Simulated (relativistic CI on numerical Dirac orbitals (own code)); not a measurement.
# Calculated levels, Th XLIV

Calculated at this level of theory: Dirac-Coulomb-Breit CI, KLI orbitals optimised for each configuration, model QED (radiative potential, 1s self-energy scaled to tabulated hydrogen-like ionisation energies), unscaled Slater integrals (own radial code, finite nucleus).

Configurations in the expansion (outside the closed core [Ar] 3d10): 4s2.4p6.4d10.4f, 4s2.4p6.4d9.4f2, 4s2.4p6.4d10.5s, 4s2.4p5.4d10.4f2, 4s2.4p6.4d10.5p, 4s.4p6.4d10.4f2, 4s2.4p6.4d10.5d, 4s2.4p6.4d9.4f.5s, 4s2.4p6.4d10.5f, 4s2.4p6.4d9.4f.5p, 4s2.4p6.4d10.5g, 4s2.4p6.4d10.6s, 4s2.4p5.4d10.4f.5s, 4s2.4p6.4d10.6p, 4s2.4p6.4d9.4f.5f, 4s2.4p6.4d10.6d, 4s2.4p6.4d10.6f, 4s.4p6.4d10.5s2, 4s2.4p6.4d10.7s, 4s2.4p5.4d10.4f.5d, 4s2.4p6.4d10.7p, 4p6.4d10.4f3, 4p6.4d9.4f4, 4p5.4d10.4f4. Double excitations out of closed p, d and f shells are left out; levels of such configurations are missing from the list, as are those of other unlisted configurations, and high levels can miss mixing partners. These lack a partner that the ground configuration has and come out too high: 4s2.4p6.4d9.4f.5s, 4s2.4p6.4d9.4f.5p, 4s2.4p5.4d10.4f.5s, 4s2.4p6.4d9.4f.5f, 4s2.4p5.4d10.4f.5d.

The lowest level is 4s2.4p6.4d10.4f 2F°_5/2, with 100 % of that term; Hund's rules for 4s2.4p6.4d10.4f give 2F° with J = 5/2, in agreement.

| No. | Configuration | Term | J | E (cm⁻¹) | % | Lifetime (s) | jj configuration (%) |
| --- | --- | --- | --- | --- | --- | --- | --- |
| 1 | 4s2.4p6.4d10.4f | 2F° | 5/2 | 0 | 100 |  | 4f5/2 (100) |
| 2 | 4s2.4p6.4d10.4f | 2F° | 7/2 | 107746 | 100 | 6.96e-05 | 4f7/2 (100) |
| 3 | 4d9.4f2(3H) | 4F | 3/2 | 2199161 | 89 | 2.38e-09 | 4d5/2^5 4f5/2^2 (89) |
| 4 | 4d9.4f2(3H) | 4F | 5/2 | 2202112 | 43 | 2.77e-09 | 4d5/2^5 4f5/2^2 (95) |
| 5 | 4d9.4f2(3H) | 4G | 7/2 | 2227942 | 38 | 3.00e-09 | 4d5/2^5 4f5/2^2 (92) |
| 6 | 4d9.4f2(3H) | 2K | 13/2 | 2248131 | 45 | 6.33e+00 | 4d5/2^5 4f5/2^2 (99) |
| 7 | 4d9.4f2(3H) | 4H | 9/2 | 2260954 | 34 | 1.65e-08 | 4d5/2^5 4f5/2^2 (95) |
| 8 | 4s2.4p6.4d9.4f2 | 4F | 5/2 | 2266574 | 24 | 4.14e-09 | 4d5/2^5 4f5/2^2 (91) |
| 9 | 4d9.4f2(3H) | 4I | 11/2 | 2276444 | 32 | 4.22e-03 | 4d5/2^5 4f5/2^2 (98) |
| 10 | 4d9.4f2(3F) | 4D | 3/2 | 2291764 | 42 | 6.89e-10 | 4d5/2^5 4f5/2^2 (86) |
| 11 | 4d9.4f2(3H) | 4G | 7/2 | 2298728 | 37 | 9.93e-09 | 4d5/2^5 4f5/2^2 (89) |
| 12 | 4d9.4f2(3H) | 4F | 7/2 | 2302092 | 39 | 2.86e-09 | 4d5/2^5 4f5/2 4f7/2 (95) |
| 13 | 4d9.4f2(3F) | 4P | 1/2 | 2311139 | 57 | 6.17e-05 | 4d5/2^5 4f5/2^2 (84) |
| 14 | 4d9.4f2(3F) | 4F | 9/2 | 2321370 | 35 | 1.39e-09 | 4d5/2^5 4f5/2 4f7/2 (63) |
| 15 | 4s2.4p6.4d9.4f2 | 4H | 9/2 | 2327754 | 21 | 1.69e-09 | 4d5/2^5 4f5/2^2 (63) |
| 16 | 4d9.4f2(3H) | 4F | 5/2 | 2330792 | 41 | 1.00e-10 | 4d5/2^5 4f5/2 4f7/2 (89) |
| 17 | 4d9.4f2(3H) | 4K | 15/2 | 2331306 | 72 | 7.43e-05 | 4d5/2^5 4f5/2 4f7/2 (100) |
| 18 | 4d9.4f2(3F) | 4H | 11/2 | 2346684 | 49 | 7.60e-05 | 4d5/2^5 4f5/2 4f7/2 (96) |
| 19 | 4d9.4f2(3P) | 4D | 7/2 | 2347244 | 36 | 8.65e-10 | 4d5/2^5 4f5/2 4f7/2 (95) |
| 20 | 4d9.4f2(3F) | 4H | 13/2 | 2357737 | 44 | 1.59e-04 | 4d5/2^5 4f5/2 4f7/2 (97) |
| 21 | 4d9.4f2(3F) | 2F | 5/2 | 2367903 | 32 | 9.41e-10 | 4d5/2^5 4f5/2 4f7/2 (89) |
| 22 | 4d9.4f2(3H) | 4K | 17/2 | 2369857 | 51 | 1.40e-03 | 4d5/2^5 4f5/2 4f7/2 (84) |
| 23 | 4d9.4f2(3H) | 2H | 9/2 | 2370978 | 46 | 1.47e-08 | 4d5/2^5 4f5/2 4f7/2 (96) |
| 24 | 4d9.4f2(3H) | 4I | 13/2 | 2380820 | 42 | 4.38e-05 | 4d5/2^5 4f5/2 4f7/2 (99) |
| 25 | 4d9.4f2(3H) | 4G | 9/2 | 2383193 | 47 | 3.96e-09 | 4d5/2^5 4f5/2 4f7/2 (93) |
| 26 | 4d9.4f2(1G) | 2H | 11/2 | 2383590 | 32 | 5.33e-05 | 4d5/2^5 4f5/2 4f7/2 (98) |
| 27 | 4d9.4f2(1G) | 2D | 3/2 | 2384175 | 64 | 2.85e-10 | 4d5/2^5 4f5/2 4f7/2 (90) |
| 28 | 4d9.4f2(3F) | 2G | 7/2 | 2388171 | 32 | 2.24e-10 | 4d5/2^5 4f5/2 4f7/2 (86) |
| 29 | 4d9.4f2(3F) | 4D | 1/2 | 2391613 | 43 | 5.05e-06 | 4d5/2^5 4f5/2 4f7/2 (95) |
| 30 | 4d9.4f2(3P) | 4D | 5/2 | 2396223 | 35 | 8.92e-11 | 4d5/2^5 4f5/2^2 (64) |
| 31 | 4d9.4f2(3F) | 4P | 3/2 | 2414698 | 37 | 7.21e-11 | 4d5/2^5 4f5/2 4f7/2 (91) |
| 32 | 4d9.4f2(3F) | 4H | 11/2 | 2418364 | 54 | 3.76e-05 | 4d5/2^5 4f5/2 4f7/2 (94) |
| 33 | 4d9.4f2(1I) | 2G | 9/2 | 2430944 | 41 | 2.76e-10 | 4d5/2^5 4f5/2 4f7/2 (93) |
| 34 | 4d9.4f2(3P) | 4D | 7/2 | 2432899 | 31 | 2.21e-10 | 4d5/2^5 4f5/2 4f7/2 (95) |
| 35 | 4d9.4f2(3H) | 4I | 15/2 | 2442699 | 60 | 1.55e-04 | 4d5/2^5 4f5/2 4f7/2 (61) |
| 36 | 4d9.4f2(1I) | 2L | 17/2 | 2446089 | 51 | 4.88e-05 | 4d5/2^5 4f7/2^2 (84) |
| 37 | 4d9.4f2(1G) | 2I | 13/2 | 2451226 | 53 | 6.37e-05 | 4d5/2^5 4f7/2^2 (56) |
| 38 | 4d9.4f2(1D) | 2D | 5/2 | 2454147 | 33 | 2.62e-11 | 4d5/2^5 4f5/2 4f7/2 (61) |
| 39 | 4d9.4f2(3H) | 2F | 7/2 | 2455258 | 49 | 7.04e-10 | 4d5/2^5 4f7/2^2 (87) |
| 40 | 4d9.4f2(3H) | 2H | 11/2 | 2463156 | 48 | 1.48e-05 | 4d5/2^5 4f5/2 4f7/2 (61) |
| 41 | 4d9.4f2(3P) | 4F | 9/2 | 2467264 | 40 | 7.99e-10 | 4d5/2^5 4f5/2 4f7/2 (90) |
| 42 | 4d9.4f2(3H) | 4G | 5/2 | 2473620 | 35 | 4.31e-12 | 4d5/2^5 4f5/2 4f7/2 (64) |
| 43 | 4d9.4f2(1G) | 2H | 11/2 | 2479273 | 50 | 1.53e-05 | 4d5/2^5 4f7/2^2 (92) |
| 44 | 4d9.4f2(3P) | 4F | 7/2 | 2479325 | 48 | 6.37e-11 | 4d5/2^5 4f5/2 4f7/2 (85) |
| 45 | 4d9.4f2(3F) | 4H | 13/2 | 2483991 | 48 | 5.44e-05 | 4d5/2^5 4f7/2^2 (58) |
| 46 | 4d9.4f2(3P) | 2P | 3/2 | 2487005 | 27 | 8.57e-09 | 4d5/2^5 4f5/2 4f7/2 (91) |
| 47 | 4d9.4f2(3P) | 2P | 1/2 | 2491250 | 42 | 1.65e-05 | 4d5/2^5 4f5/2 4f7/2 (78) |
| 48 | 4d9.4f2(1D) | 2G | 9/2 | 2494008 | 54 | 1.52e-11 | 4d5/2^5 4f7/2^2 (86) |
| 49 | 4d9.4f2(3P) | 2F | 5/2 | 2498715 | 47 | 4.94e-10 | 4d5/2^5 4f5/2 4f7/2 (91) |
| 50 | 4d9.4f2(3F) | 2P | 3/2 | 2502325 | 41 | 2.59e-11 | 4d5/2^5 4f7/2^2 (86) |
| 51 | 4d9.4f2(1I) | 2K | 15/2 | 2516583 | 61 | 3.97e-05 | 4d5/2^5 4f7/2^2 (62) |
| 52 | 4d9.4f2(3F) | 2D | 5/2 | 2517454 | 40 | 8.39e-11 | 4d5/2^5 4f7/2^2 (81) |
| 53 | 4d9.4f2(3H) | 4H | 7/2 | 2518195 | 43 | 2.23e-12 | 4d5/2^5 4f5/2 4f7/2 (52) |
| 54 | 4d9.4f2(1I) | 2H | 11/2 | 2522251 | 51 | 1.28e-05 | 4d5/2^5 4f7/2^2 (60) |
| 55 | 4d9.4f2(3F) | 2P | 3/2 | 2535954 | 31 | 2.65e-12 | 4d5/2^5 4f5/2 4f7/2 (52) |
| 56 | 4d9.4f2(1I) | 2I | 13/2 | 2572142 | 48 | 2.12e-05 | 4d5/2^5 4f7/2^2 (82) |
| 57 | 4d9.4f2(3P) | 4F | 9/2 | 2574225 | 40 | 1.50e-11 | 4d5/2^5 4f7/2^2 (89) |
| 58 | 4d9.4f2(1D) | 2F | 7/2 | 2574723 | 47 | 9.34e-10 | 4d5/2^5 4f7/2^2 (91) |
| 59 | 4d9.4f2(3H) | 4F | 7/2 | 2591323 | 29 | 3.02e-12 | 4d5/2^5 4f7/2^2 (51) |
| 60 | 4d9.4f2(3H) | 4F | 9/2 | 2596212 | 37 | 4.85e-12 | 4d5/2^5 4f7/2^2 (73) |
| 61 | 4d9.4f2(3P) | 2P | 1/2 | 2601493 | 55 | 1.78e-05 | 4d5/2^5 4f7/2^2 (90) |
| 62 | 4d9.4f2(3P) | 2P | 3/2 | 2611755 | 35 | 2.91e-10 | 4d5/2^5 4f7/2^2 (90) |
| 63 | 4d9.4f2(3H) | 4K | 11/2 | 2615004 | 64 | 1.32e-06 | 4d3/2^3 4d5/2^6 4f5/2^2 (96) |
| 64 | 4d9.4f2(3P) | 4P | 5/2 | 2625797 | 39 | 2.93e-12 | 4d5/2^5 4f7/2^2 (59) |
| 65 | 4d9.4f2(1D) | 2F | 5/2 | 2650061 | 55 | 1.46e-10 | 4d3/2^3 4d5/2^6 4f5/2^2 (91) |
| 66 | 4d9.4f2(3H) | 2H | 9/2 | 2667126 | 46 | 9.36e-11 | 4d3/2^3 4d5/2^6 4f5/2^2 (96) |
| 67 | 4d9.4f2(1S) | 2D | 5/2 | 2676736 | 74 | 4.38e-11 | 4d5/2^5 4f7/2^2 (86) |
| 68 | 4d9.4f2(3F) | 2P | 1/2 | 2698811 | 62 | 1.17e-06 | 4d3/2^3 4d5/2^6 4f5/2^2 (80) |
| 69 | 4d9.4f2(3F) | 4H | 7/2 | 2699493 | 62 | 4.99e-12 | 4d3/2^3 4d5/2^6 4f5/2^2 (81) |
| 70 | 4d9.4f2(3H) | 2F | 7/2 | 2718561 | 27 | 1.20e-11 | 4d3/2^3 4d5/2^6 4f5/2 4f7/2 (89) |

Energies count from the lowest computed level; ° marks odd parity; lifetimes are radiative, by E1, M1, E2, M2, E3 decay to levels of this space only. Percentages are summed over parent terms; the parents shown are those of the largest component, closed shells are left out there. Filled j subshells are mostly left out of the jj labels.

The mean weight of the leading LS term, summed over parents, in these 70 levels is 46 %, and that of the leading jj configuration (from the same eigenvectors) 84 %, so jj coupling describes them better and the LS labels are nominal.

At this charge energies of transitions that change n are usually good to better than 1 %, and those within a shell (Δn = 0) to a few per cent.

LS names give the leading component of a level, which can be under half, so a name can repeat, a term be missing and a line seem to break the LS rules.

Timing: the calculation behind this needed 3.5 s (wall time) on one thread of Intel Xeon Platinum 8223CL (Skylake/Cascade Lake). The host was shared, so the time is rough.
